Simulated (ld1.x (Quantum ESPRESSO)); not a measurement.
## Po (Z = 84): excitation energies, all-electron against ultrasoft

| Item | Value |
| --- | --- |
| Element | polonium (Po) |
| Generator | ld1.x (Quantum ESPRESSO) 7.5 |
| Type | ultrasoft |
| Functional | PBE |
| Relativity | fully relativistic |
| Frozen core | [Kr] 4d10 4f14 |
| Valence charge | 24 |
| Reference configuration | 5s2 5p6 5d10 6s2 6p3 (charge +1) |
| Partial waves | 5s (bound): rcut 1.05, rcutus 1.15 bohr; 6s (bound): rcut 1.05, rcutus 1.15 bohr; 5p (bound): rcut 1.50, rcutus 1.70 bohr; 6p (bound): rcut 1.50, rcutus 1.70 bohr; 5d (bound): rcut 0.75, rcutus 1.05 bohr; 5d channel at -2.35 Ry: rcut 0.75, rcutus 1.05 bohr |
| Local potential | all-electron potential smoothed inside 1.40 bohr (lloc = -2) |
| Core correction | a·sin(br)/r model core inside 0.65 bohr |
| Augmentation charge | PSQ, radius 0.85 bohr |

Open shells are filled in proportion to 2j + 1 (rel_dist='average').

Energies are relative to the spin-unpolarised reference configuration 5s2 5p6 5d10 6s2 6p3; without spin polarisation the order of configurations can differ from experiment. The frozen-core shift is the all-electron ΔE with the core orbitals held at their reference shape minus the fully relaxed ΔE.

```csv
valence configuration,charge,ΔE all-electron (eV),error AE − PS (meV),frozen-core shift (meV)
5s2 5p6 5d10 6s2 6p2,+2,17.197,-0.7,0.0
5s2 5p6 5d10 6s2 6p1,+3,42.945,-4.6,+0.3
5s2 5p6 5d9 6s2 6p4,+1,30.135,-21,+4.4
5s2 5p6 5d10 6s2 6p0,+4,77.828,-17,+1.0
5s1 5p6 5d10 6s2 6p4,+1,170.320,-46,+69
```

(1) What are ΔE and the potential's error for 5s2 5p6 5d10 6s2 6p4?

(2) What are ΔE and the potential's error for 5s2 5p6 5d10 6s1 6p4?

Levels in the configuration 5s2 5p6 5d10 6s2 6p0:

```csv
level,all-electron (eV),pseudo (eV)
5s j=1/2,-212.096,-212.109
5p j=1/2,-166.765,-166.735
5p j=3/2,-139.571,-139.565
5d j=3/2,-75.527,-75.581
5d j=5/2,-72.002,-72.059
6s j=1/2,-53.809,-53.756
```

Results:

(1) ΔE = -9.386 eV all-electron; the error (AE − PS) is +0.1 meV.

(2) ΔE = 11.865 eV all-electron; the error (AE − PS) is -58 meV.

A variational frozen-core shift is positive and of second order in the change. This column holds negative values, so the frozen-core run of ld1.x carries numerical noise or an error of first order here, and the column gives no more than the rough size of the effect.

Cost: the run behind this took 6 s on one thread (processor not recorded).
